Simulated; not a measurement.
Ideal-gas functions of `C[O][GeH]([F])[Cl]` at 800 K and 1 bar, from a frequency run at PBE0-D4/def2-TZVP.

Molar mass 159.1 g/mol, point group C1 (symmetry number 1), electronic degeneracy 1, moments of inertia 168.209, 207.052, 333.97 u Å². Harmonic wavenumbers (cm⁻¹, unscaled): 45, 104, 133, 190, 246, 291, 437, 669, 703, 712, 744, 1120, 1180, 1201, 1478, 1496, 1497, 2204, 3019, 3087, 3130.

Use S(trans) = R[1.5 ln M + 2.5 ln T − 1.1517]; rotational temperatures θ = 24.2544 K / I; S(rot) = R[ln(√π/σ · √(T³/θAθBθC)) + 1.5]; for each mode x = 1.438777 ν̃/T, S = R[x/(eˣ − 1) − ln(1 − e⁻ˣ)] and H = RT x/(eˣ − 1); 1 cm⁻¹ = 0.0119627 kJ/mol; R = 8.31446 J/(mol·K).

**Question.** By hand: the entropy, in J/(mol·K).

**Answer.** Translation 192.6. Rotation: θ = 0.1442, 0.1171, 0.0726 K, giving 128.5. Vibration, mode by mode: 29.22, 22.27, 20.23, 17.28, 15.16, 13.79, 10.53, 7.26, 6.90, 6.80, 6.49, 3.77, 3.46, 3.36, 2.27, 2.21, 2.21, 0.80, 0.24, 0.21, 0.20, in all 174.7. Electronic 0.0. Sum 495.8 J/(mol·K).

**Question.** By hand: H − E and G − E in kJ/mol, counted from the electronic energy.

**Answer.** Zero-point energy ½ × 23686 × 0.0119627 = 141.7; thermal vibration 62.6; translation, rotation and pV give 4 RT = 26.6. H − E = 230.9 kJ/mol, and G − E = 230.9 − 800 × 495.8/1000 = -165.7 kJ/mol.

Vibration gives 35 % of the entropy, 71.7 J/(mol·K) of it from the modes under 150 cm⁻¹: soft modes count most, and the harmonic formula is weakest for them. The sum counts one conformer and one mirror image; others add a mixing term.

Wall time of a run on this molecule (9 atoms): PBE0-D4/def2-TZVP vibrational analysis, 2.7 min. It ran on 4 threads of Arm Neoverse V1. The host was shared, and the program was a development build.
